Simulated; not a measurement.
`CO[SiH](C)[SiH3]` + `BC` → `CB[SiH3]` + `CO[SiH2]C`  (formal exchange of groups at the Si–Si bond)

Program: an electronic-structure code. Geometries: PBE0-D4/def2-TZVP. ΔE: electronic, gas phase. CCSD(T)/CBS is the MP2 limit (def2-TZVPP, def2-QZVPP) plus CCSD(T) − MP2 in def2-TZVPP, frozen cores. This one scheme is used for every species. DFT in def2-TZVPP. One conformer a species, not always the lowest.

| level | ΔE (kJ/mol) |
| --- | --- |
| ωB97M-V | 11.9 |
| HF/def2-TZVPP | 10.2 |

**Question.** What does CCSD(T)/CBS give? (Estimate.)

**Answer.** The program gave: +13.1 kJ/mol. The listed levels differ from it by -1.2, -2.9 kJ/mol.

Largest T1 diagnostic among the species: 0.012.

The D4 term adds +3.9 kJ/mol with B3LYP and +2.4 kJ/mol with PBE0; it sums over pairs of atoms, weighted by their polarisabilities, and B3LYP, whose exchange is more repulsive, gets the larger term.

B3LYP here is the variant with VWN-RPA as its local correlation; programs differ in this.

CCSD(T)/CBS has its own doubt, a few kJ/mol and more with outer-core shells, so smaller differences from it don't rank the levels.

Wall-clock times of runs on species here: PBE0-D4/def2-TZVP vibrational analysis (3 runs), 38 s to 1.8 min each. They ran on 2 to 4 threads of Arm Neoverse V2 (where recorded). Some shared hosts; development build.
